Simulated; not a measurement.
Program: an electronic-structure code. Geometries: PBE0-D4/def2-TZVP. ΔE: electronic, gas phase. CCSD(T)/CBS is the MP2 limit (def2-TZVPP, def2-QZVPP) plus CCSD(T) − MP2 in def2-TZVPP, frozen cores. Functionals use def2-TZVPP. B3LYP here is the variant with VWN-RPA as its local correlation; programs differ in this. For Ga outer-core shells are correlated without core-valence functions, which leaves a few kJ/mol of doubt a bond. Scalar relativity is left out up to krypton. One conformer a species, not always the lowest.

`COB(N)O[SiH3]` + `[OH][GaH][Cl]` → `NB(Cl)O[SiH3]` + `C[O][GaH][OH]`  (redistribution)

```csv
level,ΔE (kcal/mol),difference from CCSD(T)/CBS
PBE-D4,22.5,-1.1
B3LYP-D4,24.3,0.7
ωB97X-V,24.1,0.5
ωB97M-V,24.7,1.1
PBE,22.6,-1.0
r2SCAN,24.0,0.4
PBE0,24.5,0.9
B3LYP,24.4,0.8
SCS-MP2/def2-TZVPP,22.9,-0.7
CCSD/def2-TZVPP,24.3,0.7
CCSD(T)/def2-TZVPP,23.5,-0.1
HF/def2-QZVPP,28.7,5.1
MP2/def2-QZVPP,22.6,-1.0
HF/CBS(def2),28.6,5.0
MP2/CBS(def2),22.7,-0.9
CCSD/CBS(def2),24.4,0.8
CCSD(T)/CBS,23.6,0
```

Largest T1 diagnostic among the species: 0.015.

In def2-TZVPP, CCSD(T) changes the Hartree–Fock value by −5.3 kcal/mol (the triples alone add −0.8 kcal/mol) and MP2 changes it by −6.3 kcal/mol. From PBE to PBE0 (25 % exact exchange), in def2-TZVPP and without D4, ΔE moves by +1.9 kcal/mol.

CCSD(T)/CBS has its own doubt, a few kJ/mol and more with outer-core shells, so smaller differences from it don't rank the levels.

Wall times of runs on species here (5 to 14 atoms): PBE-D4/def2-TZVPP single point (4 runs), 1.6 to 5.5 s each on 2 to 4 threads, plus one NVIDIA H100 GPU for one of the runs; PBE0-D4/def2-TZVP vibrational analysis (3 runs), 43 s to 2.4 min each on 2 to 4 threads, plus one NVIDIA H100 GPU for one of the runs. They ran on AMD EPYC 7R13 or Arm Neoverse V1 (where recorded). Some hosts and some GPUs were shared with other jobs. The program was a development build.
